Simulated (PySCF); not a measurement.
C6H10GaNS.
Atom-mapped SMILES: `[CH3:1][S:2][c:3]1[cH:4][cH:5][n+:6]([GaH3-:7])[cH:8][cH:9]1` (hydrogens: H10, H11, H12 on C1; H13 on C4; H14 on C5; H15, H16, H17 on Ga7; H18 on C8; H19 on C9)

Cartesian coordinates in Å at the PBE0-D3(BJ)/def2-SVP level; atoms count from 1:
```
atom  x, y, z in Å
C1     3.4589   -0.7033   -0.6803
S2     2.9956    0.4477    0.6427
C3     1.2246    0.3471    0.4981
C4     0.5270    1.1979   -0.3633
C5    -0.8568    1.0980   -0.4307
N6    -1.5424    0.2182    0.3048
Ga7   -3.6521    0.0576    0.0898
C8    -0.8877   -0.5904    1.1425
C9     0.4955   -0.5592    1.2719
H10    3.0820   -1.7155   -0.4778
H11    3.0977   -0.3541   -1.6577
H12    4.5576   -0.7255   -0.6920
H13    1.0599    1.9329   -0.9688
H14   -1.4496    1.7432   -1.0848
H15   -3.7181   -1.0310   -1.0598
H16   -3.9979   -0.4233    1.5594
H17   -3.9556    1.5583   -0.3188
H18   -1.5046   -1.2775    1.7283
H19    1.0032   -1.2276    1.9692
```

Computed with PySCF at PBE0/pcSseg-1, non-relativistic, on one gas-phase PBE0-D3(BJ)/def2-SVP geometry that isn't relaxed in the solvent. The solvent is an IEF-PCM continuum (cavity from Bondi-type radii × 1.2). The model holds no explicit solvent molecules, cavitation or dispersion. Spin–orbit coupling is left out although an atom past zinc is present.

Gas phase at PBE0/pcSseg-1: HOMO -7.30 eV, LUMO -2.30 eV, dipole 6.42 D.

**Question.** What does the continuum do to the energy, the frontier levels and the dipole at PBE0/pcSseg-1 in chloroform and tetrahydrofuran?

**Answer.** 
```json
{"solvent": "chloroform", "ε": "4.711", "E(solvent) − E(gas) (kcal/mol)": "-6.94", "polarisation term (kcal/mol)": "-7.71", "distortion of the solute (kcal/mol)": "0.77", "HOMO (eV)": "-7.09", "LUMO (eV)": "-1.98", "dipole (D)": "7.37"}
{"solvent": "tetrahydrofuran", "ε": "7.426", "E(solvent) − E(gas) (kcal/mol)": "-7.89", "polarisation term (kcal/mol)": "-8.89", "distortion of the solute (kcal/mol)": "1.00", "HOMO (eV)": "-7.06", "LUMO (eV)": "-1.95", "dipole (D)": "7.49"}
```

The polarisation term is half the interaction of the solute with the surface charges that it induces; the rest is the cost of distorting the solute's density. The sum is the electrostatic part of solvation alone. From chloroform to tetrahydrofuran the lowering changes by a factor 1.14, Onsager's factor (ε − 1)/(2ε + 1) by 1.14 and ε itself by 1.6.

**Question.** Which radius a makes the point-dipole formula ΔE = −[(ε − 1)/(2ε + 1)]·μ²/a³ give the value in tetrahydrofuran, with the gas-phase dipole?

**Answer.** μ = 2.527 au and |ΔE| = 0.01258 Eh give a = 3.12 Å; the farthest nucleus lies 4.68 Å from the centroid of the nuclei, so such a sphere wouldn't even hold the nuclei. The formula assumes a rigid point dipole at the centre of a sphere.

**Question.** Give the dipole vector in the frame of the coordinates (D, pointing from negative to positive charge), gas and tetrahydrofuran.

**Answer.** Gas (6.36, -0.65, -0.65), solvent (7.41, -0.79, -0.81). Its length changes by +17 % and its direction by less than 1°.

**Question.** Which ESP-fitted charges (PBE0/pcSseg-1) respond most in chloroform (means over atoms taken as equivalent)?

**Answer.** 
```tsv
atoms	environment	gas (e)	solvent (e)	change
N6	nitrogen bonded to 2 C and Ga	-0.204	-0.123	+0.081
C5/C8	aromatic CH next to a ring nitrogen	+0.050	-0.025	-0.075
C4/C9	aromatic CH carbon	-0.122	-0.075	+0.047
S2	sulfide sulfur	-0.186	-0.222	-0.036
C1	S-methyl carbon	-0.291	-0.258	+0.033
C3	substituted aromatic carbon	+0.155	+0.124	-0.031
H14/H18	aromatic hydrogen	+0.138	+0.164	+0.026
H15/H16/H17	hydrogen on gallium	-0.266	-0.286	-0.020
```

**Question.** How do the nuclear quadrupole coupling constants eQVzz/h respond in chloroform?

**Answer.** 
```csv
nucleus,Q (barn),gas (MHz),solvent (MHz),η gas,η solvent
33S at S2,-0.06781,52.20,51.28,0.57,0.58
14N at N6,0.02044,-3.47,-3.17,0.22,0.19
69Ga at Ga7,0.171,105.13,97.65,0.00,0.01
```

Timing: 3 timed runs behind this (PBE0/pcSseg-1 NMR shielding; inputs of 19 atoms) took 59 to 68 s of wall time each, on one thread of Arm Neoverse V1. The hosts were shared with other jobs, which can slow a run.
